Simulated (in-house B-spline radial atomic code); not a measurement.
Orbital energies and mean radii along the 59-electron series, configuration [Kr] 4d10 4f13. The effective charge is n√(-2ε), a non-relativistic measure. Computed with an all-electron radial atomic-structure program (B-spline basis): Dirac-Hartree-Fock, average of the configuration, finite nuclei.

```
  ion   Z  energy of 4f7/2 (Eh)  mean radius of 4f7/2 (bohr)  energy of 3d5/2 (Eh)  mean radius of 3d5/2 (bohr)  effective charge of 4f7/2
Hg21+  80               -22.802                       0.4486                -105.3                      0.16677                     27.012
Tl22+  81               -24.705                      0.43607               -110.02                      0.16419                     28.117
Pb23+  82               -26.674                      0.42433               -114.86                      0.16168                     29.216
Bi24+  83               -28.708                      0.41328               -119.81                      0.15924                     30.309
Po25+  84               -30.807                      0.40287               -124.87                      0.15688                     31.398
At26+  85               -32.971                      0.39304               -130.05                      0.15458                     32.482
Rn27+  86                 -35.2                      0.38372               -135.34                      0.15234                     33.562
```

**Question.** How does the screening of 4f7/2 change?

**Answer.** Z less the effective charge goes from 52.99 at Z = 80 to 52.44 at Z = 86; as the effective charge is taken from the energy by the non-relativistic formula, relativistic binding enters this too.

Time and hardware: 7 timed runs behind this took 0.85 to 1.5 s of wall time each (median 1.1 s), on one thread (processor not recorded).
